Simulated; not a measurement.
Question: These are the eigenvalues of the occupied orbitals of an atom or ion with whole-number occupations (eV). Calculated with a radial shooting solver on a logarithmic mesh with Libxc functionals: scalar-relativistic Kohn-Sham, PBE, spin-polarised, spherical densities, finite nucleus; Fermi nuclear charge, rms radius of each element as measured or else 0.836 A^(1/3) + 0.57 fm.

orbital  eigenvalue
1s up     -142598.0
1s down   -142597.9
2s up     -27587.19
2s down   -27587.16
2p up     -22185.16
2p down   -22185.13
3s up     -7175.215
3s down   -7174.590
3p up     -5703.667
3p down   -5703.000
3d up     -4586.542
3d down   -4586.012
4s up     -1941.452
4s down   -1941.052
4p up     -1462.331
4p down   -1462.000
4d up     -1036.730
4d down   -1036.356
4f up     -606.4610
4f down   -605.8630
5s up     -476.0909
5s down   -474.2432
5p up     -322.4993
5p down   -320.1589
5d up     -176.5790
5d down   -173.8932
6s up      -96.3445
6s down    -94.0513
6p up      -58.7502
6p down    -56.9939
5f up      -42.9074
5f down    -40.2688
7s up      -27.1406

Which element is it, and in what charge state? The configuration may be excited. Open shells, if any, are filled with parallel spins first.

Answer: Z = 100, fermium, charge +3: Fm3+ in [Rn] 5f10 7s1. The list shows which subshells hold electrons but not how many an open one holds; the 1s level, -5240.4 hartree, gives Z - s = 102.4 by -(Z - s)^2/2, which with screening and relativity narrows Z to a few neighbours, and the depths of the outer levels then fix element, charge and occupations together.

The run behind this took 0.36 s on one thread (processor not recorded).
